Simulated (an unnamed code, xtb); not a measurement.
One start relaxed at several levels (xtb for GFN2-xTB, else the unnamed code in def2-TZVP; the unnamed code runs restricted): ClH5O2Si2 (intended: SMILES O[Si](O)([SiH3])Cl), every atom displaced at random, sigma 0.10 A.

```xyz
10

O      1.1254    -0.2299     1.7326
Si     0.4034    -0.6345     0.5709
O     -1.4615    -1.3370     0.9229
Si     0.0406     1.1603    -0.8854
Cl     1.5601    -2.0879    -0.3693
H      0.5681     0.5355     2.1591
H     -1.6536    -1.5683    -0.1038
H     -0.8476     0.5390    -2.1048
H      1.3051     1.6147    -1.5858
H     -1.0400     2.0081    -0.3365
```
Charge 0, spin multiplicity 1.

Bonds are judged by distance (1.2 times the sum of covalent radii, 1.32 for bridging hydrogen, 1.5 where pieces are held stiffly; atoms across a flat four-ring of two O, N, S or halogen bridges, and doubly bridged s-block atoms, are not joined).

```
level     first stationary point  lowering from it (kcal/mol)  final structure  point group  Cl–Si bonds (Å)  O–Si bonds (Å)  Si–Si bonds (Å)  lowest mode (cm⁻¹)  rough cost (core-s, shared machine)
--------  ----------------------  ---------------------------  ---------------  -----------  ---------------  --------------  ---------------  ------------------  -----------------------------------
GFN2-xTB                 minimum                          0.0       same bonds           C1            2.054  1.616 to 1.633            2.293                  24                                    -
PBE                      minimum                          0.0       same bonds           C1            2.093  1.646 to 1.658            2.343                  94                                  400
PBE0                     minimum                          0.0       same bonds           C1            2.074  1.627 to 1.639            2.333                  96                                  700
```

GFN2-xTB: Another start of this set ends 2.44 kcal/mol lower at this level (ClHO2Si + H4Si, closest contact Si···H 2.98 Å; C1).
PBE0: Another start of this set ends 22.8 kcal/mol lower at this level (O[Si@@H](Cl)O[SiH3]; C1).
